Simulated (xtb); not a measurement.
xtb input (GFN1-xTB):

```bash
xtb mol.xyz --gfn 1 --sp --chrg -1 --uhf 1
```
mol.xyz:
```
3

O      1.45095573    -0.26773759     0.00950262
Si     0.00068057     0.30200535     0.00469886
O     -1.45214674    -0.26077178    -0.01772562
```

Output:

```
-----------------------------------------------------------
     |                   =====================                   |
     |                           x T B                           |
     |                   =====================                   |
     |                         S. Grimme                         |
     |          Mulliken Center for Theoretical Chemistry        |
     |                    University of Bonn                     |
      -----------------------------------------------------------

   xtb is free software: you can redistribute it and/or modify it under
   the terms of the GNU Lesser General Public License as published by
   the Free Software Foundation, either version 3 of the License, or
   (at your option) any later version.

   xtb is distributed in the hope that it will be useful,
   but WITHOUT ANY WARRANTY; without even the implied warranty of
   MERCHANTABILITY or FITNESS FOR A PARTICULAR PURPOSE.  See the
   GNU Lesser General Public License for more details.

   Cite this work as:
   * C. Bannwarth, E. Caldeweyher, S. Ehlert, A. Hansen, P. Pracht,
     J. Seibert, S. Spicher, S. Grimme, WIREs Comput. Mol. Sci., 2020, 11,
     e01493. DOI: 10.1002/wcms.1493

   for GFN2-xTB:
   * C. Bannwarth, S. Ehlert and S. Grimme., J. Chem. Theory Comput., 2019,
     15, 1652-1671. DOI: 10.1021/acs.jctc.8b01176
   for GFN1-xTB:
   * S. Grimme, C. Bannwarth, P. Shushkov, J. Chem. Theory Comput., 2017,
     13, 1989-2009. DOI: 10.1021/acs.jctc.7b00118
   for GFN0-xTB:
   * P. Pracht, E. Caldeweyher, S. Ehlert, S. Grimme, ChemRxiv, 2019, preprint.
     DOI: 10.26434/chemrxiv.8326202.v1
   for GFN-FF:
   * S. Spicher and S. Grimme, Angew. Chem. Int. Ed., 2020, 59, 15665-15673.
     DOI: 10.1002/anie.202004239

   for ALPB and GBSA implicit solvation:
   * S. Ehlert, M. Stahn, S. Spicher, S. Grimme, J. Chem. Theory Comput.,
     2021, 17, 4250-4261. DOI: 10.1021/acs.jctc.1c00471

   for ddCOSMO and CPCM-X implicit solvation:
   * M. Stahn, S. Ehlert, S. Grimme, J. Phys. Chem. A,
     2023, XX, XXXX-XXXX. DOI: 10.1021/acs.jpca.3c04382

   for DFT-D4:
   * E. Caldeweyher, C. Bannwarth and S. Grimme, J. Chem. Phys., 2017,
     147, 034112. DOI: 10.1063/1.4993215
   * E. Caldeweyher, S. Ehlert, A. Hansen, H. Neugebauer, S. Spicher,
     C. Bannwarth and S. Grimme, J. Chem. Phys., 2019, 150, 154122.
     DOI: 10.1063/1.5090222
   * E. Caldeweyher, J.-M. Mewes, S. Ehlert and S. Grimme, Phys. Chem. Chem. Phys.
     2020, 22, 8499-8512. DOI: 10.1039/D0CP00502A

   for sTDA-xTB:
   * S. Grimme and C. Bannwarth, J. Chem. Phys., 2016, 145, 054103.
     DOI: 10.1063/1.4959605

   in the mass-spec context:
   * V. Asgeirsson, C. Bauer and S. Grimme, Chem. Sci., 2017, 8, 4879.
     DOI: 10.1039/c7sc00601b
   * J. Koopman and S. Grimme, ACS Omega 2019, 4, 12, 15120-15133.
     DOI: 10.1021/acsomega.9b02011

   for metadynamics refer to:
   * S. Grimme, J. Chem. Theory Comput., 2019, 155, 2847-2862
     DOI: 10.1021/acs.jctc.9b00143

   for SPH calculations refer to:
   * S. Spicher and S. Grimme, J. Chem. Theory Comput., 2021, 17, 1701-1714
     DOI: 10.1021/acs.jctc.0c01306

   for ONIOM refer to:
   * C. Plett, A. Katbashev, S. Ehlert, S. Grimme, M. Bursch,
     Phys. Chem. Chem. Phys., 2023, 25, 17860-17868. DOI: 10.1039/D3CP02178E

   for DIPRO refer to:
   * J. Kohn, N. Gildemeister, S. Grimme, D. Fazzi, A. Hansen,
     J. Chem. Phys., 2023, just accepted.

   for PTB refer to:
   * S. Grimme, M. Mueller, A. Hansen, J. Chem. Phys., 2023, 158, 124111.
     DOI: 10.1063/5.0137838

   with help from (in alphabetical order)
   P. Atkinson, C. Bannwarth, F. Bohle, G. Brandenburg, E. Caldeweyher
   M. Checinski, S. Dohm, S. Ehlert, S. Ehrlich, I. Gerasimov, C. Hölzer
   A. Katbashev, J. Kohn, J. Koopman, C. Lavigne, S. Lehtola, F. März, M. Müller,
   F. Musil, H. Neugebauer, J. Pisarek, C. Plett, P. Pracht, F. Pultar,
   J. Seibert, P. Shushkov, S. Spicher, M. Stahn, M. Steiner, T. Strunk,
   J. Stückrath, T. Rose, and J. Unsleber

   ID    Z sym.   atoms
    1    8 O      1, 3
    2   14 Si     2

           -------------------------------------------------
          |                Calculation Setup                |
           -------------------------------------------------

           -------------------------------------------------
          |                 G F N 1 - x T B                 |
           -------------------------------------------------

        Reference                      10.1021/acs.jctc.7b00118
      * Hamiltonian:
        H0-scaling (s, p, d)           1.850000    2.250000    2.000000
        zeta-weighting                 0.000000
      * Dispersion:
        s8                             2.400000
        a1                             0.630000
        a2                             5.000000
        s9                             0.000000
      * Repulsion:
        kExp                           1.500000
        rExp                           1.000000
      * Coulomb:
        alpha                          2.000000
        third order                    atomic
        anisotropic                    false
      * Halogen bond correction:
        rad-scale                      1.300000
        damping                        0.440000

          ...................................................
          :                      SETUP                      :
          :.................................................:
          :  # basis functions                  18          :
          :  # atomic orbitals                  17          :
          :  # shells                            7          :
          :  # electrons                        17          :
          :  # halogen bonds                     0          :
          :  max. iterations                   250          :
          :  Hamiltonian                  GFN1-xTB          :
          :  restarted?                      false          :
          :  GBSA solvation                  false          :
          :  PC potential                    false          :
          :  electronic temp.          300.0000000     K    :
          :  accuracy                    1.0000000          :
          :  -> integral cutoff          0.2500000E+02      :
          :  -> integral neglect         0.1000000E-07      :
          :  -> SCF convergence          0.1000000E-05 Eh   :
          :  -> wf. convergence          0.2000000E-04 e    :
          :  Broyden damping             0.4000000          :
          :  net charge                         -1          :
          :  unpaired electrons                  1          :
          ...................................................

 iter      E             dE          RMSdq      gap      omega  full diag
   1    -11.5647193 -0.115647E+02  0.881E+00    3.33       0.0  T
   2    -11.5998986 -0.351793E-01  0.601E+00    3.25       1.0  T
   3    -11.6078612 -0.796257E-02  0.273E+00    3.19       1.0  T
   4    -11.6119077 -0.404652E-02  0.291E-01    3.12       1.0  T
   5    -11.6119524 -0.446821E-04  0.816E-02    3.14       1.0  T
   6    -11.6119788 -0.264272E-04  0.102E-03    3.14      56.3  T
   7    -11.6119788  0.132301E-09  0.580E-04    3.14      99.6  T
   8    -11.6119788 -0.522840E-09  0.374E-05    3.14    1544.2  T
   9    -11.6119788 -0.469313E-11  0.898E-08    3.14  100000.0  T

   *** convergence criteria satisfied after 9 iterations ***

         #    Occupation            Energy/Eh            Energy/eV
      -------------------------------------------------------------
         1        2.0000           -0.4595493             -12.5050
       ...           ...                  ...                  ...
         3        2.0000           -0.2898858              -7.8882
         4        2.0000           -0.2581867              -7.0256
         5        2.0000           -0.2563973              -6.9769
         6        2.0000           -0.2543561              -6.9214
         7        2.0000           -0.2469702              -6.7204
         8        2.0000           -0.2270736              -6.1790
         9        1.0000           -0.0829672              -2.2577 (HOMO)
        10                          0.0324969               0.8843 (LUMO)
        11                          0.1316319               3.5819
        12                          0.2738448               7.4517
        13                          0.3154124               8.5828
        14                          0.3172445               8.6327
       ...                                ...                  ...
        17                          1.4530204              39.5387
      -------------------------------------------------------------
                  HL-Gap            0.1154640 Eh            3.1419 eV
             Fermi-level           -0.0901278 Eh           -2.4525 eV

 SCC (total)                   0 d,  0 h,  0 min,  0.003 sec
 SCC setup                      ...        0 min,  0.000 sec (  2.401%)
 Dispersion                     ...        0 min,  0.000 sec (  1.224%)
 classical contributions        ...        0 min,  0.000 sec (  0.695%)
 integral evaluation            ...        0 min,  0.001 sec ( 23.727%)
 iterations                     ...        0 min,  0.001 sec ( 38.822%)
 molecular gradient             ...        0 min,  0.001 sec ( 27.954%)
 printout                       ...        0 min,  0.000 sec (  4.740%)

         :::::::::::::::::::::::::::::::::::::::::::::::::::::
         ::                     SUMMARY                     ::
         :::::::::::::::::::::::::::::::::::::::::::::::::::::
         :: total energy             -11.556461066718 Eh    ::
         :: gradient norm              0.012477092442 Eh/a0 ::
         :: HOMO-LUMO gap              3.141936335569 eV    ::
         ::.................................................::
         :: SCC energy               -11.611978846267 Eh    ::
         :: -> electrostatic           0.255157935154 Eh    ::
         :: repulsion energy           0.056037922270 Eh    ::
         :: dispersion energy         -0.000520142721 Eh    ::
         :: halogen bond corr.         0.000000000000 Eh    ::
         :: add. restraining           0.000000000000 Eh    ::
         :: total charge              -1.000000000000 e     ::
         :::::::::::::::::::::::::::::::::::::::::::::::::::::

           -------------------------------------------------
          |                Property Printout                |
           -------------------------------------------------

    * Orbital Energies and Occupations

         #    Occupation            Energy/Eh            Energy/eV
      -------------------------------------------------------------
         1        2.0000           -0.4595493             -12.5050
         2        2.0000           -0.4574427             -12.4476
         3        2.0000           -0.2898858              -7.8882
         4        2.0000           -0.2581867              -7.0256
         5        2.0000           -0.2563973              -6.9769
         6        2.0000           -0.2543561              -6.9214
         7        2.0000           -0.2469702              -6.7204
         8        2.0000           -0.2270736              -6.1790
         9        1.0000           -0.0829672              -2.2577 (HOMO)
        10                          0.0324969               0.8843 (LUMO)
        11                          0.1316319               3.5819
        12                          0.2738448               7.4517
        13                          0.3154124               8.5828
        14                          0.3172445               8.6327
        15                          0.5082327              13.8297
        16                          1.4189058              38.6104
        17                          1.4530204              39.5387
Note: The following floating-point exceptions are signalling: IEEE_DENORMAL
normal termination of xtb
      -------------------------------------------------------------
                  HL-Gap            0.1154640 Eh            3.1419 eV
             Fermi-level           -0.0901278 Eh           -2.4525 eV

  Mulliken/CM5 charges         n(s)   n(p)   n(d)
     1O    -0.61588 -0.61796   1.722  4.894  0.000
     2Si    0.23176  0.23592   1.190  1.619  0.960
     3O    -0.61588 -0.61796   1.722  4.894  0.000

Wiberg/Mayer (AO) data.
largest (>0.10) Wiberg bond orders for each atom

 ---------------------------------------------------------------------------
     #   Z sym  total        # sym  WBO       # sym  WBO       # sym  WBO
 ---------------------------------------------------------------------------
     1   8 O    2.141 --     2 Si   2.082
     2  14 Si   4.163 --     1 O    2.082     3 O    2.082
     3   8 O    2.141 --     2 Si   2.082
 ---------------------------------------------------------------------------

Topologies differ in total number of bonds
Writing topology from bond orders to xtbtopo.mol

 dipole moment from electron density (au)
     X       Y       Z
   0.0020   0.8942   0.0139  total (Debye):    2.273

           -------------------------------------------------
          | TOTAL ENERGY              -11.556461066718 Eh   |
          | GRADIENT NORM               0.012477092442 Eh/α |
          | HOMO-LUMO GAP               3.141936335569 eV   |
           -------------------------------------------------

------------------------------------------------------------------------
------------------------------------------------------------------------
 total:
 SCF:
```
